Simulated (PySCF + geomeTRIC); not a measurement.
Computed with PySCF + geomeTRIC with B3LYP-D3(BJ)/def2-TZVP. In this run the bonds changed from the drawn structure CC([O])=O. fastk is a local helper that only speeds up exchange builds. No frequencies were computed at this level; a stability line speaks of the orbitals, not of the geometry.

```python
import json, numpy as np
from pyscf import gto, dft
from fastk import lowrank_exchange
atoms = """
C     -0.699889    -0.017679     0.102747
C      0.972044     0.013417    -0.139994
O      1.395933     1.061073     0.255698
O      1.297874    -1.020594    -0.650231
H     -0.851520     0.312850     1.121938
H     -1.084525     0.685947    -0.624683
H     -1.031193    -1.032102    -0.073865
"""
def scf(charge, spin, dm0=None):
    mol = gto.M(atom=atoms, basis='def2-tzvp', ecp={}, charge=charge, spin=spin, verbose=3, max_memory=3780)
    mf = dft.KS(mol, xc='b3lyp').density_fit(auxbasis="def2-universal-jkfit")
    mf.disp = 'd3bj'
    mf.grids.level = 3
    mf.conv_tol = 1e-8
    mf.max_cycle = 60
    mf.kernel(dm0)
    if not mf.converged:
        mf = mf.newton().run(mf.mo_coeff, mf.mo_occ).undo_soscf()
    return mf
mf = scf(0, 1)
lowrank_exchange(mf)  # same exchange matrices as the stock routine, built faster for response steps
mo, _, stable, _ = mf.stability(return_status=True)
if not stable:
    mf.kernel(mf.make_rdm1(mo, mf.mo_occ))
del mf.get_jk
from pyscf.geomopt.geometric_solver import kernel as optimize
path = []
done, mol = optimize(mf, maxsteps=80, assert_convergence=False, callback=lambda env: path.append((env["energy"], bool(env["g_scanner"].converged))))
res = dict(converged=bool(done and path[-1][1]), energy=path[-1][0], path=[e for e, c in path], xyz=mol.atom_coords(unit="Angstrom").tolist(), nao=mol.nao)
json.dump(res, open("result.json", "w"))
```

Output:

```
[...]
converged SCF energy = -228.509410755003  <S^2> = 0.75605581  2S+1 = 2.0060467
cycle 15: E = -228.509410755  dE = -8.86174e-06  norm(grad) = 0.00218724
Geometry optimization cycle 16
converged SCF energy = -228.509428203881  <S^2> = 0.75607856  2S+1 = 2.0060694
cycle 16: E = -228.509428204  dE = -1.74489e-05  norm(grad) = 0.00316253
Geometry optimization cycle 17
converged SCF energy = -228.509598179172  <S^2> = 0.75613618  2S+1 = 2.0061268
cycle 17: E = -228.509598179  dE = -0.000169975  norm(grad) = 0.0123603
Geometry optimization cycle 18
converged SCF energy = -228.509814379091  <S^2> = 0.75610335  2S+1 = 2.0060941
cycle 18: E = -228.509814379  dE = -0.0002162  norm(grad) = 0.00966082
Geometry optimization cycle 19
converged SCF energy = -228.510367982989  <S^2> = 0.75599058  2S+1 = 2.0059816
cycle 19: E = -228.510367983  dE = -0.000553604  norm(grad) = 0.0153349
Geometry optimization cycle 20
converged SCF energy = -228.510915315117  <S^2> = 0.7538479  2S+1 = 2.0038442
cycle 20: E = -228.510915315  dE = -0.000547332  norm(grad) = 0.0983888
Geometry optimization cycle 21
converged SCF energy = -228.513931345234  <S^2> = 0.75461923  2S+1 = 2.0046139
cycle 21: E = -228.513931345  dE = -0.00301603  norm(grad) = 0.0396383
Geometry optimization cycle 22
converged SCF energy = -228.518376604515  <S^2> = 0.75380222  2S+1 = 2.0037986
cycle 22: E = -228.518376605  dE = -0.00444526  norm(grad) = 0.0446546
Geometry optimization cycle 23
converged SCF energy = -228.525491635213  <S^2> = 0.75356861  2S+1 = 2.0035654
cycle 23: E = -228.525491635  dE = -0.00711503  norm(grad) = 0.0553803
Geometry optimization cycle 24
converged SCF energy = -228.523597759912  <S^2> = 0.75373292  2S+1 = 2.0037294
cycle 24: E = -228.52359776  dE = 0.00189388  norm(grad) = 0.0791937
Geometry optimization cycle 25
converged SCF energy = -228.531577641843  <S^2> = 0.75384943  2S+1 = 2.0038457
cycle 25: E = -228.531577642  dE = -0.00797988  norm(grad) = 0.0362236
Geometry optimization cycle 26
converged SCF energy = -228.516714602851  <S^2> = 0.75325703  2S+1 = 2.0032544
cycle 26: E = -228.516714603  dE = 0.014863  norm(grad) = 0.135163
Geometry optimization cycle 27
converged SCF energy = -228.528400933368  <S^2> = 0.75337033  2S+1 = 2.0033675
cycle 27: E = -228.528400933  dE = -0.0116863  norm(grad) = 0.067679
Geometry optimization cycle 28
converged SCF energy = -228.53275856104  <S^2> = 0.75354118  2S+1 = 2.003538
cycle 28: E = -228.532758561  dE = -0.00435763  norm(grad) = 0.014934
Geometry optimization cycle 29
converged SCF energy = -228.533394577808  <S^2> = 0.75364457  2S+1 = 2.0036413
cycle 29: E = -228.533394578  dE = -0.000636017  norm(grad) = 0.00536585
Geometry optimization cycle 30
converged SCF energy = -228.533174445877  <S^2> = 0.75355734  2S+1 = 2.0035542
cycle 30: E = -228.533174446  dE = 0.000220132  norm(grad) = 0.0193512
Geometry optimization cycle 31
converged SCF energy = -228.533660913375  <S^2> = 0.75362839  2S+1 = 2.0036251
cycle 31: E = -228.533660913  dE = -0.000486467  norm(grad) = 0.00690211
Geometry optimization cycle 32
converged SCF energy = -228.533638213927  <S^2> = 0.75360802  2S+1 = 2.0036048
cycle 32: E = -228.533638214  dE = 2.26994e-05  norm(grad) = 0.00770895
Geometry optimization cycle 33
converged SCF energy = -228.533770856987  <S^2> = 0.75360979  2S+1 = 2.0036065
cycle 33: E = -228.533770857  dE = -0.000132643  norm(grad) = 0.0022693
Geometry optimization cycle 34
converged SCF energy = -228.533807941636  <S^2> = 0.75360785  2S+1 = 2.0036046
cycle 34: E = -228.533807942  dE = -3.70846e-05  norm(grad) = 0.000521725
Geometry optimization cycle 35
converged SCF energy = -228.533817608343  <S^2> = 0.75360336  2S+1 = 2.0036001
cycle 35: E = -228.533817608  dE = -9.66671e-06  norm(grad) = 0.000476502
Geometry optimization cycle 36
converged SCF energy = -228.533820601669  <S^2> = 0.7536024  2S+1 = 2.0035992
cycle 36: E = -228.533820602  dE = -2.99333e-06  norm(grad) = 0.000226254
Geometry optimization cycle 37
converged SCF energy = -228.533822806469  <S^2> = 0.75360169  2S+1 = 2.0035984
cycle 37: E = -228.533822806  dE = -2.2048e-06  norm(grad) = 0.000555078
Geometry optimization cycle 38
converged SCF energy = -228.533828585437  <S^2> = 0.7536012  2S+1 = 2.003598
cycle 38: E = -228.533828585  dE = -5.77897e-06  norm(grad) = 0.000887791
Geometry optimization cycle 39
converged SCF energy = -228.533832693167  <S^2> = 0.75360188  2S+1 = 2.0035986
cycle 39: E = -228.533832693  dE = -4.10773e-06  norm(grad) = 0.0008831
Geometry optimization cycle 40
converged SCF energy = -228.533835395446  <S^2> = 0.75360331  2S+1 = 2.0036001
cycle 40: E = -228.533835395  dE = -2.70228e-06  norm(grad) = 0.000607732
Geometry optimization cycle 41
converged SCF energy = -228.533837155203  <S^2> = 0.75360439  2S+1 = 2.0036011
cycle 41: E = -228.533837155  dE = -1.75976e-06  norm(grad) = 0.000327917
Geometry optimization cycle 42
converged SCF energy = -228.533840004077  <S^2> = 0.75360591  2S+1 = 2.0036027
cycle 42: E = -228.533840004  dE = -2.84887e-06  norm(grad) = 0.000382933
Geometry optimization cycle 43
converged SCF energy = -228.533843376104  <S^2> = 0.75360654  2S+1 = 2.0036033
cycle 43: E = -228.533843376  dE = -3.37203e-06  norm(grad) = 0.000694139
Geometry optimization cycle 44
converged SCF energy = -228.533845509811  <S^2> = 0.75360592  2S+1 = 2.0036027
cycle 44: E = -228.53384551  dE = -2.13371e-06  norm(grad) = 0.000562519
Geometry optimization cycle 45
converged SCF energy = -228.533846331859  <S^2> = 0.75360454  2S+1 = 2.0036013
cycle 45: E = -228.533846332  dE = -8.22048e-07  norm(grad) = 0.000206934
Geometry optimization cycle 46
converged SCF energy = -228.533846495624  <S^2> = 0.75360386  2S+1 = 2.0036006
cycle 46: E = -228.533846496  dE = -1.63764e-07  norm(grad) = 8.47652e-05
<class 'geometric.internal.Distance'> : 6
<class 'geometric.internal.Angle'> : 8
<class 'geometric.internal.OutOfPlane'> : 1
<class 'geometric.internal.Dihedral'> : 6
<class 'geometric.internal.TranslationX'> : 1
<class 'geometric.internal.TranslationY'> : 1
<class 'geometric.internal.TranslationZ'> : 1
<class 'geometric.internal.RotationA'> : 1
<class 'geometric.internal.RotationB'> : 1
<class 'geometric.internal.RotationC'> : 1
Step    0 : Gradient = 1.690e-02/3.136e-02 (rms/max) Energy = -228.5080158281
Step    1 : Displace = 1.404e-02/2.138e-02 (rms/max) Trust = 1.000e-01 (=) Grad = 2.338e-03/4.255e-03 (rms/max) E (change) = -228.5091673452 (-1.152e-03) Quality = 1.073
Step    2 : Displace = 9.198e-03/1.688e-02 (rms/max) Trust = 1.414e-01 (+) Grad = 3.150e-03/6.737e-03 (rms/max) E (change) = -228.5092147667 (-4.742e-05) Quality = 0.652
Step    3 : Displace = 4.890e-03/7.359e-03 (rms/max) Trust = 1.414e-01 (=) Grad = 2.850e-03/5.893e-03 (rms/max) E (change) = -228.5092612328 (-4.647e-05) Quality = 1.165
Step    4 : Displace = 4.342e-03/6.366e-03 (rms/max) Trust = 2.000e-01 (+) Grad = 1.430e-03/2.743e-03 (rms/max) E (change) = -228.5093001278 (-3.889e-05) Quality = 1.341
Step    5 : Displace = 9.009e-03/1.228e-02 (rms/max) Trust = 2.828e-01 (+) Grad = 6.703e-04/1.313e-03 (rms/max) E (change) = -228.5093393938 (-3.927e-05) Quality = 1.143
Step    6 : Displace = 2.498e-03/3.709e-03 (rms/max) Trust = 3.000e-01 (+) Grad = 3.049e-04/6.277e-04 (rms/max) E (change) = -228.5093455491 (-6.155e-06) Quality = 1.259
Step    7 : Displace = 1.601e-03/2.298e-03 (rms/max) Trust = 3.000e-01 (=) Grad = 1.387e-04/2.728e-04 (rms/max) E (change) = -228.5093470434 (-1.494e-06) Quality = 1.437
Step    8 : Displace = 3.730e-03/5.477e-03 (rms/max) Trust = 3.000e-01 (=) Grad = 2.241e-04/3.588e-04 (rms/max) E (change) = -228.5093492110 (-2.168e-06) Quality = 1.377
Step    9 : Displace = 1.104e-02/1.613e-02 (rms/max) Trust = 3.000e-01 (=) Grad = 5.471e-04/9.037e-04 (rms/max) E (change) = -228.5093542169 (-5.006e-06) Quality = 1.243
Step   10 : Displace = 2.245e-02/3.248e-02 (rms/max) Trust = 3.000e-01 (=) Grad = 8.152e-04/1.401e-03 (rms/max) E (change) = -228.5093631441 (-8.927e-06) Quality = 1.255
Step   11 : Displace = 3.061e-02/4.390e-02 (rms/max) Trust = 3.000e-01 (=) Grad = 7.098e-04/1.226e-03 (rms/max) E (change) = -228.5093754809 (-1.234e-05) Quality = 1.446
Step   12 : Displace = 3.474e-02/4.959e-02 (rms/max) Trust = 3.000e-01 (=) Grad = 3.075e-04/5.264e-04 (rms/max) E (change) = -228.5093865391 (-1.106e-05) Quality = 1.520
Step   13 : Displace = 6.123e-02/8.751e-02 (rms/max) Trust = 3.000e-01 (=) Grad = 8.628e-04/1.721e-03 (rms/max) E (change) = -228.5094018933 (-1.535e-05) Quality = 2.081
Step   14 : Displace = 3.206e-03/5.252e-03 (rms/max) Trust = 3.000e-01 (=) Grad = 8.267e-04/1.737e-03 (rms/max) E (change) = -228.5094107550 (-8.862e-06) Quality = 1.250
Step   15 : Displace = 4.251e-03/6.231e-03 (rms/max) Trust = 3.000e-01 (=) Grad = 1.195e-03/2.088e-03 (rms/max) E (change) = -228.5094282039 (-1.745e-05) Quality = 1.664
Step   16 : Displace = 2.860e-02/4.194e-02 (rms/max) Trust = 3.000e-01 (=) Grad = 4.672e-03/7.672e-03 (rms/max) E (change) = -228.5095981792 (-1.700e-04) Quality = 2.381
Step   17 : Displace = 1.013e-02/1.581e-02 (rms/max) Trust = 3.000e-01 (=) Grad = 3.651e-03/6.861e-03 (rms/max) E (change) = -228.5098143791 (-2.162e-04) Quality = 1.615
Step   18 : Displace = 2.624e-02/4.106e-02 (rms/max) Trust = 3.000e-01 (=) Grad = 5.796e-03/1.242e-02 (rms/max) E (change) = -228.5103679830 (-5.536e-04) Quality = 1.646
Step   19 : Displace = 1.970e-01/2.979e-01 (rms/max) Trust = 3.000e-01 (=) Grad = 3.719e-02/6.426e-02 (rms/max) E (change) = -228.5109153151 (-5.473e-04) Quality = 0.239
Step   20 : Displace = 1.038e-01/1.595e-01 (rms/max) Trust = 9.849e-02 (-) Grad = 1.498e-02/2.895e-02 (rms/max) E (change) = -228.5139313452 (-3.016e-03) Quality = 0.648
Step   21 : Displace = 7.963e-02/1.325e-01 (rms/max) Trust = 9.849e-02 (=) Grad = 1.688e-02/3.029e-02 (rms/max) E (change) = -228.5183766045 (-4.445e-03) Quality = 2.018
Step   22 : Displace = 1.343e-01/2.136e-01 (rms/max) Trust = 1.393e-01 (+) Grad = 2.093e-02/3.833e-02 (rms/max) E (change) = -228.5254916352 (-7.115e-03) Quality = 0.799
Step   23 : Displace = 1.920e-01/3.723e-01 (rms/max) Trust = 1.970e-01 (+) Grad = 2.993e-02/4.323e-02 (rms/max) E (change) = -228.5235977599 (+1.894e-03) Quality = -0.902
Step   24 : Displace = 9.574e-02/1.753e-01 (rms/max) Trust = 9.602e-02 (-) Grad = 1.369e-02/2.244e-02 (rms/max) E (change) = -228.5315776418 (-7.980e-03) Quality = 0.783
Step   25 : Displace = 1.325e-01/1.771e-01 (rms/max) Trust = 1.358e-01 (+) Grad = 5.109e-02/9.574e-02 (rms/max) E (change) = -228.5167146029 (+1.486e-02) Quality = -2.876
Step   26 : Displace = 6.613e-02/8.419e-02 (rms/max) Trust = 6.625e-02 (x) Grad = 2.558e-02/4.882e-02 (rms/max) E (change) = -228.5284009334 (+3.177e-03) Quality = -0.818
Step   27 : Displace = 3.468e-02/5.219e-02 (rms/max) Trust = 3.306e-02 (-) Grad = 5.645e-03/8.524e-03 (rms/max) E (change) = -228.5327585610 (-4.358e-03) Quality = 0.876
Step   28 : Displace = 4.572e-02/6.303e-02 (rms/max) Trust = 4.676e-02 (+) Grad = 2.028e-03/2.604e-03 (rms/max) E (change) = -228.5333945778 (-6.360e-04) Quality = 1.081
Step   29 : Displace = 6.606e-02/7.731e-02 (rms/max) Trust = 6.613e-02 (+) Grad = 7.314e-03/1.133e-02 (rms/max) E (change) = -228.5331744459 (+2.201e-04) Quality = -0.321
Step   30 : Displace = 1.786e-02/2.350e-02 (rms/max) Trust = 3.303e-02 (-) Grad = 2.609e-03/4.870e-03 (rms/max) E (change) = -228.5336609134 (-4.865e-04) Quality = 1.001
Step   31 : Displace = 4.438e-02/8.740e-02 (rms/max) Trust = 4.671e-02 (+) Grad = 2.914e-03/5.147e-03 (rms/max) E (change) = -228.5336382139 (+2.270e-05) Quality = -0.098
Step   32 : Displace = 2.135e-02/3.523e-02 (rms/max) Trust = 2.219e-02 (-) Grad = 8.577e-04/1.355e-03 (rms/max) E (change) = -228.5337708570 (-1.326e-04) Quality = 1.069
Step   33 : Displace = 2.455e-02/3.169e-02 (rms/max) Trust = 3.138e-02 (+) Grad = 1.972e-04/2.612e-04 (rms/max) E (change) = -228.5338079416 (-3.708e-05) Quality = 1.244
Step   34 : Displace = 1.552e-02/2.073e-02 (rms/max) Trust = 4.438e-02 (+) Grad = 1.801e-04/2.611e-04 (rms/max) E (change) = -228.5338176083 (-9.667e-06) Quality = 1.291
Step   35 : Displace = 7.138e-03/1.118e-02 (rms/max) Trust = 6.276e-02 (+) Grad = 8.552e-05/1.267e-04 (rms/max) E (change) = -228.5338206017 (-2.993e-06) Quality = 1.555
Step   36 : Displace = 5.088e-03/8.164e-03 (rms/max) Trust = 8.875e-02 (+) Grad = 2.098e-04/3.773e-04 (rms/max) E (change) = -228.5338228065 (-2.205e-06) Quality = 2.370
Step   37 : Displace = 1.596e-02/2.480e-02 (rms/max) Trust = 1.255e-01 (+) Grad = 3.356e-04/5.548e-04 (rms/max) E (change) = -228.5338285854 (-5.779e-06) Quality = 2.063
Step   38 : Displace = 1.443e-02/2.448e-02 (rms/max) Trust = 1.775e-01 (+) Grad = 3.338e-04/5.549e-04 (rms/max) E (change) = -228.5338326932 (-4.108e-06) Quality = 2.112
Step   39 : Displace = 1.215e-02/2.200e-02 (rms/max) Trust = 2.510e-01 (+) Grad = 2.297e-04/3.972e-04 (rms/max) E (change) = -228.5338353954 (-2.702e-06) Quality = 1.863
Step   40 : Displace = 7.257e-03/1.438e-02 (rms/max) Trust = 3.000e-01 (+) Grad = 1.239e-04/2.141e-04 (rms/max) E (change) = -228.5338371552 (-1.760e-06) Quality = 1.817
Step   41 : Displace = 9.548e-03/1.978e-02 (rms/max) Trust = 3.000e-01 (=) Grad = 1.447e-04/2.066e-04 (rms/max) E (change) = -228.5338400041 (-2.849e-06) Quality = 1.629
Step   42 : Displace = 1.397e-02/2.773e-02 (rms/max) Trust = 3.000e-01 (=) Grad = 2.624e-04/4.111e-04 (rms/max) E (change) = -228.5338433761 (-3.372e-06) Quality = 1.415
Step   43 : Displace = 1.059e-02/1.851e-02 (rms/max) Trust = 3.000e-01 (=) Grad = 2.126e-04/3.128e-04 (rms/max) E (change) = -228.5338455098 (-2.134e-06) Quality = 1.245
Step   44 : Displace = 5.840e-03/9.746e-03 (rms/max) Trust = 3.000e-01 (=) Grad = 7.821e-05/1.213e-04 (rms/max) E (change) = -228.5338463319 (-8.220e-07) Quality = 0.957
Step   45 : Displace = 9.227e-04/1.613e-03 (rms/max) Trust = 3.000e-01 (=) Grad = 3.204e-05/6.527e-05 (rms/max) E (change) = -228.5338464956 (-1.638e-07) Quality = 1.057
Converged! =D
```

Cost: roughly 16 core-minutes.
